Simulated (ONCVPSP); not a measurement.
**Pseudopotential generation for berkelium (Bk): ONCV, BLYP, scalar-relativistic.**

ONCVPSP 4.0.1 input, shortened (lines: element, Z, core and valence counts, functional; n l f; lmax; l rc ep ncon nbas qcut; lloc lpopt rc5 dvloc0; l nproj debl; icmod fcfact rcfact), BLYP, scalar-relativistic:

```
  Bk 97.00   13    5  -106131      upf
    1    0    2.00
    2    0    2.00
    2    1    6.00
    3    0    2.00
    3    1    6.00
    3    2   10.00
    4    0    2.00
    4    1    6.00
    4    2   10.00
    4    3   14.00
    5    0    2.00
    5    1    6.00
    5    2   10.00
    5    3    8.50
    6    0    2.00
    6    1    6.00
    6    2    0.50
    7    0    2.00
    3
    0    2.40    0.00    4    8    4.20
    1    2.25    0.00    3    6    7.50
    2    3.50    0.00    4    9    4.10
    3    1.15    0.00    4    7   10.30
    3    5    1.15    0.00
    0    2    2.10
    1    2    2.20
    2    2    1.40
    3    0    2.20
    2    0.40    1.10
```

Calculated quality:

| Quantity | Value |
| --- | --- |
| Cutoffs needed | 127 Ha and 155 Ha (the cutoffs (Ha) at which the residual kinetic energy of the hardest occupied pseudo-wave falls to 1 and 0.1 mHa per electron) |
| Ghost test | ghosts flagged at negative energy: s at -280.2 eV, p at -74.9 eV; no localised positive-energy state flagged; a true bound ghost makes a file unfit for plane-wave use |
| Configuration tests | 1 of 4 tests not solved or not reliable |
| rms error of d²Exc/dni dnj | 4.20 mHa without and 1.35 mHa with the model core |

Generation and tests took about 9.7 s on one core of a shared server CPU.
